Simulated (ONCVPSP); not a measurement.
## caesium: ONCV pseudisation with PBE, fully relativistic reference atom.

- Element: Cs
- Generator: ONCVPSP 4.0.1
- Type: optimised norm-conserving Vanderbilt (ONCV)
- Functional: PBE
- Relativity: fully relativistic
- Frozen core: [Xe]
- Valence charge: 1
- Reference configuration: 6s1
- Partial waves: 6s: rc 4.00 bohr, ncon 5, nbas 8, qcut 1.5 1/bohr, 2 projectors, debl 3.6 Ha; p scattering state at 0.31 Ha: rc 3.70 bohr, ncon 3, nbas 7, qcut 1.9 1/bohr, 2 projectors, debl 2.1 Ha; d scattering state at 0.04 Ha: rc 3.25 bohr, ncon 4, nbas 9, qcut 3.1 1/bohr, 2 projectors, debl 3.4 Ha
- Local potential: polynomial inside 2.50 bohr (lpopt 2, dvloc0 1 Ha)
- Core correction: Teter function, fcfact 5.25, rcfact 1.65

Open shells are filled in proportion to 2j + 1.

In the d channel the program set the typed energies aside and used 0.050, 3.450 Ha (j = l + 1/2; the other j can differ).

Estimate the cutoffs (Ha) at which the residual kinetic energy of the hardest occupied pseudo-wave falls to 1 and 0.1 mHa per electron.

0.9 Ha and 8.2 Ha. The cutoffs count occupied waves only; projector 2 of the d channel, the hardest unoccupied one, needs 21 Ha at the loose tolerance.

Does the potential have ghost states?

No bound ghost flagged; GHOST(+) flagged for p3/2 at 67.0 eV, p1/2 at 67.1 eV, s at 78.5 eV.

Its largest configuration-test error is -26 meV (6s0.5). 1 of 2 tests not solved or not reliable.

Run time: the ONCVPSP run behind this took 6.9 s of wall time on one thread (processor not recorded).
